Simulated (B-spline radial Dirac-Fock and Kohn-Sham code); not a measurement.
# Magnetic form factor of the 4f shell of Th⁴¹⁺

System: thorium as Th⁴¹⁺ in the configuration [Kr] 4d10 4f3.

Level of theory: Dirac-Fock orbitals of the configuration average with a finite nucleus; a radial B-spline solver. ⟨j_K⟩ is the integral of the 4f radial density with the spherical Bessel function j_K(4πsr), s = sin θ/λ.

Hund's rules give S = 3/2, L = 6, J = 9/2 for 4f3, so g = 0.727, and the dipole approximation is F = ⟨j0⟩ + C₂⟨j2⟩ with C₂ = (2 − g)/g = 1.750.

```tsv
s (Å⁻¹)	⟨j0⟩	⟨j2⟩	⟨j4⟩	⟨j6⟩	F (dipole)
0	1.0000	0.0000	0.0000	0.0000	1.0000
0.05	0.9979	0.0008	0.0000	0.0000	0.9994
0.1	0.9918	0.0033	0.0000	0.0000	0.9975
0.15	0.9815	0.0074	0.0000	0.0000	0.9944
0.2	0.9674	0.0130	0.0001	0.0000	0.9901
0.25	0.9495	0.0200	0.0002	0.0000	0.9845
0.3	0.9281	0.0283	0.0003	0.0000	0.9777
0.35	0.9033	0.0379	0.0006	0.0000	0.9696
0.4	0.8755	0.0484	0.0010	0.0000	0.9603
0.45	0.8450	0.0599	0.0015	0.0000	0.9498
0.5	0.8121	0.0720	0.0023	0.0000	0.9381
0.6	0.7404	0.0976	0.0045	0.0001	0.9112
0.7	0.6632	0.1237	0.0077	0.0003	0.8798
0.8	0.5834	0.1490	0.0123	0.0006	0.8442
0.9	0.5034	0.1722	0.0181	0.0012	0.8048
1	0.4256	0.1924	0.0251	0.0020	0.7622
1.1	0.3519	0.2087	0.0332	0.0032	0.7171
1.2	0.2838	0.2207	0.0422	0.0049	0.6700
1.4	0.1677	0.2316	0.0617	0.0097	0.5730
1.6	0.0807	0.2264	0.0809	0.0165	0.4768
```

Radial moments of the shell: ⟨r²⟩ = 0.1123, ⟨r⁴⟩ = 0.02005, ⟨r⁶⟩ = 0.005231 in powers of bohr.

Values without a named source are computed, but for edge energies of neutral atoms, which are taken from tables.
